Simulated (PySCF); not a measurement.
C₅H₈N₂Si.
SMILES with atom numbers: `[CH2:1]=[N:2][SiH2:3][n:4]1[cH:5][cH:6][cH:7][cH:8]1` (hydrogens: H9, H10 on C1; H11, H12 on Si3; H13 on C5; H14 on C6; H15 on C7; H16 on C8)

A PySCF run (density fitting, gas phase, GFN2-xTB geometry) gave HOMO -5.09 eV, LUMO -2.33 eV, dipole 2.80 D and E = -594.161 Eh.

Question: Which of these levels was it?
A. PBE0/def2-SVPD
B. PW91/pcSseg-1
C. PBE0/pcSseg-1

Answer: B. It is PW91/pcSseg-1. All candidates on this geometry:

| level and settings | kind | basis functions | SCF cycles | E (Eh) | HOMO (eV) | LUMO (eV) | dipole (D) |
| --- | --- | --- | --- | --- | --- | --- | --- |
| PW91/pcSseg-1 | GGA | 183 | 16 | -594.1606 | -5.09 | -2.33 | 2.80 |
| PBE0/def2-SVPD | global hybrid | 228 | 14 | -593.5593 | -6.09 | -1.22 | 2.80 |
| PBE0/pcSseg-1 | global hybrid | 183 | 14 | -593.8063 | -6.05 | -1.15 | 2.98 |

The nearest other candidate, by the summed differences of HOMO and LUMO, is PBE0/def2-SVPD: its HOMO differs by -1.00 eV and its LUMO by +1.11 eV. Cycle counts include a coarse-grid stage where the run had one.

Shape of the structure used: `[CH2:1]=[N:2][SiH2:3][n:4]1[cH:5][cH:6][cH:7][cH:8]1`: C1–N2–Si3–N4 128°, N2–Si3–N4–C5 47°.

Wall times with 16 atoms in the input: PW91/pcSseg-1 NMR shielding, 35 s on one thread of AMD EPYC 7B13; PBE0/pcSseg-1 NMR shielding, 49 s on one thread of Arm Neoverse V1; TDDFT PBE0/def2-SVPD, 83 s on one thread of Arm Neoverse N1. This isn't a like-for-like benchmark. The hosts were shared with other jobs.
